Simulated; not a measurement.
Values are calculated unless marked as measured or tabulated.
All-electron atom: the plutonium ion Pu2+ in [Rn] 5f6. Code: a radial shooting solver on a logarithmic mesh with Libxc functionals. Model: Dirac Kohn-Sham, BLYP, spin-unpolarised, spherical densities, point nucleus; open shells fill j = l - 1/2 first.

Normalised radial functions P(r) = r R(r) (large component), r in bohr:

```
   r/bohr * 5d3/2 (the largest magnitude, 1.28, reaches the edge; | marks zero)
0.0005324                             *
0.0006149                             *
0.0007158                             *
0.0008267                             *
0.0009624                             *
 0.001111                             *
 0.001294                             *
 0.001494                             *
  0.00174                             *
 0.002009                             *
 0.002339                             *
 0.002701                             *
 0.003145                             *
 0.003632                             *
 0.004228                             *
 0.004883                             *
 0.005684                             *
 0.006564                             *
 0.007642                             *
 0.008826                             *
  0.01027                             *
  0.01187                             *
   0.0137                             |*
  0.01595                             |*
  0.01842                             |*
  0.02145                             | *
  0.02477                             | *
  0.02884                             |  *
   0.0333                             |   *
  0.03877                             |    *
  0.04478                             |      *
  0.05213                             |       *
   0.0602                             |        *
  0.07008                             |         *
  0.08094                             |          *
  0.09422                             |         *
   0.1088                             |       *
   0.1267                             |    *
   0.1463                             |*
   0.1703                        *    |
   0.1967                   *         |
    0.229               *             |
   0.2645              *              |
   0.3054                *            |
   0.3556                      *      |
   0.4106                             |*
    0.478                             |         *
   0.5521                             |                  *
   0.6427                             |                        *
   0.7422                             |                          *
   0.8641                             |                        *
   0.9979                             |                    *
    1.162                             |               *
    1.342                             |          *
    1.562                             |     *
    1.804                             |  *
      2.1                             | *
    2.425                             |*
    2.823                             *
    3.261                             *
    3.796                             *
    4.384                             *
    5.103                             *
    5.894                             *
```

5d3/2: eigenvalue -123.47 eV, 2 radial nodes at r = 0.149, 0.405 bohr, <r> = 0.829 bohr, 90 % of the charge inside 1.21 bohr.

Timing: the calculation behind this took 0.23 s on one thread (processor not recorded).
